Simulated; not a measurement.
A set of 12 reactions (redistribution), with CCSD(T)/CBS values in kJ/mol:

| reaction | ΔE |
| --- | --- |
| `C[SiH2][Se][SiH3]` + `F/C=[C](\F)[AlH2]` → `C[SiH2]/C(F)=C\F` + `[AlH2][Se][SiH3]` | -41.7 |
| `N[SiH](O)[SiH2]O` + `C=C[Si](N)(O)O` → `N[SiH](O)[Si](N)(O)O` + `C=C[SiH2]O` | 1.6 |
| `CC(C)[O][Mg][Cl]` + `CC(C)[O][Mg][F]` → `[F][Mg][Cl]` + `CC(C)[O][Mg][O]C(C)C` | 2.1 |
| `CC(C)[O][Mg][Cl]` + `C=[CH][Ga]([CH3])[F]` → `CC(C)[O][Mg][F]` + `C=[CH][Ga]([CH3])[Cl]` | -10.9 |
| `[CH3][Al]([CH3])[InH2]` + `[F][GeH2][F]` → `[CH3][Al]([CH3])[F]` + `[F][GeH2][InH2]` | -135.7 |
| `C[N]([GeH3])[Si](C)(C)C` + `[F][Ti]([F])([F])[O][SiH3]` → `C[Si](C)(C)[O][Ti]([F])([F])[F]` + `C[N]([SiH3])[GeH3]` | -18.6 |
| `[SiH3]CCI` + `CB(O)[SiH2][AlH2]` → `CB(O)[SiH2][SiH3]` + `[AlH2][CH2]CI` | 4.9 |
| `C[SiH2][Se][SiH3]` + `C[Se]P` → `C[SiH2]P` + `C[Se][Se][SiH3]` | 53.9 |
| `[CH3][AlH][CH2]N[SiH3]` + `[GeH3][c]1ccccc1` → `[CH3][AlH][c]1ccccc1` + `[SiH3]N[CH2][GeH3]` | -6.0 |
| `[CH3][Al]([CH3])[InH2]` + `C=[C](F)[GaH2]` → `C=[C](F)[InH2]` + `[CH3][Al]([CH3])[GaH2]` | 34.0 |
| `B[NH][AlH][SiH](F)Cl` + `O[Si](O)(Cl)Cl` → `O[Si](O)(Cl)[SiH](F)Cl` + `B[NH][AlH][Cl]` | -54.9 |
| `C[Si]N([SiH3])[SiH3]` + `FC[S][SnH3]` → `F[Si]N([SiH3])[SiH3]` + `CC[S][SnH3]` | -233.1 |

Isolated molecules relaxed with PBE0-D4/def2-TZVP; ΔE leaves out vibrations. CCSD(T)/CBS is the MP2 limit (def2-TZVPP, def2-QZVPP) plus CCSD(T) − MP2 in def2-TZVPP, frozen cores. Double bonds are as drawn, so ΔE can hold a change between cis and trans. Functionals use def2-TZVPP. def2 core potentials past Kr. For Ga, Ge, I, In, Mg, Se, Sn, Ti outer-core shells are correlated without core-valence functions, which leaves a few kJ/mol of doubt a bond. Scalar relativity is left out up to krypton. One conformer a species, not always the lowest. Close contacts that the SMILES don't draw, and that count in the energies: H···Al 1.99 Å in `B[NH][AlH][Cl]`.

**Question.** Give the mean, mean absolute and largest difference (level minus CCSD(T)/CBS, kJ/mol) for: PBE-D4, r2SCAN-D4, PBE0-D4, ωB97X-V, ωB97M-V, B2PLYP, PBE, PBE0, HF/def2-TZVPP, MP2/def2-TZVPP, CCSD/def2-TZVPP, MP2/def2-QZVPP, MP2/CBS(def2), CCSD/CBS(def2). (Estimate.)

**Answer.** The calculation gave: 
```json
{"level": "PBE-D4", "mean": "1.1", "mean absolute": "4.9", "largest": "20.2"}
{"level": "r2SCAN-D4", "mean": "0.6", "mean absolute": "3.0", "largest": "9.8"}
{"level": "PBE0-D4", "mean": "1.5", "mean absolute": "3.0", "largest": "14.0"}
{"level": "ωB97X-V", "mean": "1.2", "mean absolute": "2.4", "largest": "7.8"}
{"level": "ωB97M-V", "mean": "0.6", "mean absolute": "1.8", "largest": "4.8"}
{"level": "B2PLYP", "mean": "-0.6", "mean absolute": "2.3", "largest": "-5.9"}
{"level": "PBE", "mean": "0.5", "mean absolute": "4.7", "largest": "19.2"}
{"level": "PBE0", "mean": "1.0", "mean absolute": "3.1", "largest": "13.1"}
{"level": "HF/def2-TZVPP", "mean": "1.4", "mean absolute": "7.2", "largest": "-19.2"}
{"level": "MP2/def2-TZVPP", "mean": "0.8", "mean absolute": "2.2", "largest": "-6.3"}
{"level": "CCSD/def2-TZVPP", "mean": "1.2", "mean absolute": "2.4", "largest": "5.7"}
{"level": "MP2/def2-QZVPP", "mean": "-0.1", "mean absolute": "2.4", "largest": "-9.1"}
{"level": "MP2/CBS(def2)", "mean": "-0.5", "mean absolute": "3.0", "largest": "-9.9"}
{"level": "CCSD/CBS(def2)", "mean": "-0.1", "mean absolute": "1.2", "largest": "-2.5"}
```

The largest T1 diagnostic in the set is 0.022, for `[F][Ti]([F])([F])[O][SiH3]` (customary mark 0.02).

CCSD(T)/CBS is a level of theory with its own doubt, and the functionals carry their triple-zeta basis error, so these figures describe this set and don't rank the functionals.

Wall-clock times of runs on species here (3 to 23 atoms): PBE-D4/def2-TZVPP single point (44 runs), 0.5 to 18 s each on 2 to 5 threads, plus one NVIDIA H100 GPU for 8 of the runs; r2SCAN-D4/def2-TZVPP single point (44 runs), 1.7 to 14 s each on 2 to 5 threads, plus one NVIDIA H100 GPU for 8 of the runs; B97M-V/def2-TZVPP single point (36 runs), 2.1 to 23 s each on 2 to 5 threads, plus one NVIDIA H100 GPU for 5 of the runs; CCSD(T)/def2-QZVPP single point (2 runs), 11 to 18 s each on 2 to 4 threads, plus one NVIDIA H100 GPU for one of the runs; PBE0-D4/def2-TZVP relaxation (44 runs), 2.8 s to 3 min each on 2 to 5 threads, plus one NVIDIA H100 GPU for 9 of the runs; CCSD(T)/def2-TZVPP single point (44 runs), 1.5 s to 20 min each on 2 to 5 threads, plus one NVIDIA H100 GPU for 9 of the runs. They ran on various AMD EPYC, Arm Neoverse and Intel Xeon processors (where recorded). Some hosts and some GPUs were shared with other jobs. The program was a development build.
